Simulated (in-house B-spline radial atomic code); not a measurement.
**Removing one electron from the californium ion Cf³⁰⁺**

Closed shell [Xe] 4f14. Computed with an all-electron radial atomic-structure program (B-spline basis): Koopmans values of Dirac-Hartree-Fock plus a diagonal self-energy, in second order or with its direct term screened (direct RPA, with the hole-particle interaction, or full time-dependent Hartree-Fock), linearised in energy; no-pair Dirac-Coulomb Hamiltonian, finite nucleus. Shifts add to the Koopmans value (the ΔSCF shift is orbital relaxation alone); the final value takes TDHF screening with Breit and QED.

Command:
```bash
python run_mb.py task.json out
```
Settings (nuclear radius in fm, box in bohr, cutoff in hartree):
```
basis_form          2
Z                   98
core_configuration  [Xe] 4f14
rms_radius          5.84348
mass_number         251
speed_of_light      137.036
box_radius          3.575
lmax                7
intervals           57
virtual_cutoff      38416.0
```

Cost of the run: 2.9 min on 1 thread of AMD EPYC 7571, with other jobs on the host.

Energies in eV:

```json
{"subshell": "5p3/2", "Koopmans": "1005.10", "ΔSCF shift": "-0.592", "second order": "?", "direct RPA": "?", "hole-particle": "?", "TDHF": "?", "Breit + QED": "?", "final": "?"}
```

(1) What does the self-energy do to 5p3/2?

Results:

(1) It shifts the removal energy by 1.502 eV in second order, 1.248 with direct RPA, 1.301 with the hole-particle term and 1.349 with TDHF screening (quasi-particle weight 0.993); Breit and QED add -1.043 eV. The final value is 1005.40 eV, against 1010 ± 50 eV (NIST, tabulated theory).
